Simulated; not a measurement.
Species: Bk3+. Configuration: [Rn] 5f8.

All-electron calculation, scalar-relativistic Kohn-Sham, r2SCAN, spin-polarised, spherical densities, finite nucleus; open shells are filled with parallel spins first (spin-orbit coupling, left out, can overturn this in heavy ions); meta-GGA in the generalised Kohn-Sham scheme; Fermi nuclear charge, rms radius 5.82 fm (estimated from 0.836 A^(1/3) + 0.57 fm). Program: a radial shooting solver on a logarithmic mesh with Libxc functionals.

Energy parts (hartree):
part                       energy
total                 -32050.5932
kinetic                38548.1671
electron-nucleus      -81821.7710
Hartree                11742.4805
exchange-correlation    -519.4698

Orbitals (lengths in bohr, moments of r in powers of bohr; <r^-3> diverges for s and p1/2; r(max) is where P^2 peaks):
orbital  occ.  eigenvalue (hartree)       <r^4>   <1/r>    r(max)  <r^-3>
1s down     1             -4859.385   1.472e-07   135.3  0.007358       -
1s up       1             -4859.385   1.472e-07   135.3  0.007358       -
2s down     1             -929.7762  0.00001960   31.95   0.04442       -
2s up       1             -929.7760  0.00001960   31.95   0.04442       -
2p up       3             -757.6614  0.00001889   25.86   0.03857   59720
2p down     3             -757.6612  0.00001889   25.86   0.03857   59720
3s up       1             -240.1000   0.0006882   11.73    0.1261       -
3s down     1             -240.0593   0.0006880   11.73    0.1261       -
3p up       3             -192.7659   0.0008571   10.03    0.1302   14820
3p down     3             -192.7229   0.0008569   10.03    0.1302   14830
3d up       5             -154.8319   0.0006684   9.234    0.1069    1560
3d down     5             -154.7992   0.0006681   9.235    0.1069    1561
4s up       1             -64.13627     0.01350   5.129    0.2802       -
4s down     1             -64.11775     0.01351   5.127    0.2802       -
4p up       3             -48.65623     0.01923   4.455    0.3018    4012
4p down     3             -48.64492     0.01924   4.453    0.3018    4008
4d up       5             -34.14429     0.02387   4.019    0.3045   389.6
4d down     5             -34.12974     0.02384   4.018    0.3045   389.2
4f up       7             -19.22280     0.02538   3.676    0.2623   88.80
4f down     7             -19.18985     0.02528   3.676    0.2625   88.74
5s up       1             -15.44586      0.2320   2.336    0.5762       -
5s down     1             -15.33352      0.2286   2.348    0.5747       -
5p up       3             -10.58145      0.3859   2.002    0.6422   986.9
5p down     3             -10.42480      0.3804   2.014    0.6399    1002
5d up       5              -5.69709      0.7513   1.681    0.7180   80.46
5d down     5              -5.50785      0.7493   1.690    0.7152   81.69
6s up       1              -3.12579       5.254   1.012     1.208       -
6s down     1              -2.97864       5.669  0.9913     1.217       -
6p up       3              -1.92398       12.19  0.8045     1.445   167.0
6p down     3              -1.82788       13.35  0.7830     1.463   154.8
5f up       7              -1.23315       4.825   1.154    0.8875   9.675
5f down     1              -1.05309       6.004   1.130    0.8885   9.341
6d up       0              -0.85315       58.16  0.5465     1.964   7.933
7s up       0              -0.83748       147.6  0.4192     2.797       -
6d down     0              -0.79740       66.40  0.5308     1.999   7.333
7s down     0              -0.79251       167.2  0.4115     2.851       -

The highest occupied level is 5f down at -28.656 eV. The electron density at the nucleus is 1.054e+07 e/bohr^3 (large components only). For comparison, the ionisation energy in NIST's Atomic Spectra Database is 36.0 eV (semi-empirical). In exact Kohn-Sham theory the highest level is minus the ionisation energy, but local and semilocal functionals leave it too shallow, through self-interaction and a potential that decays too fast; potentials with the right tail come closer. Summed over all electrons, <r^2> = 49.52 bohr^2, which gives a Langevin (diamagnetic) susceptibility term of -39.2 x 10^-6 cm^3/mol. Spin moment in Bohr magnetons: 6. The spin density at the nucleus is -9.1 e/bohr^3 (1s 0.1, 2s -1.9, 3s -37.3, 4s 48.1, 5s -146.4, 6s 128.3). The density falls to 0.001 e/bohr^3 at r = 3.38 bohr.

Run time: the run behind this took 0.44 s on one thread (processor not recorded).
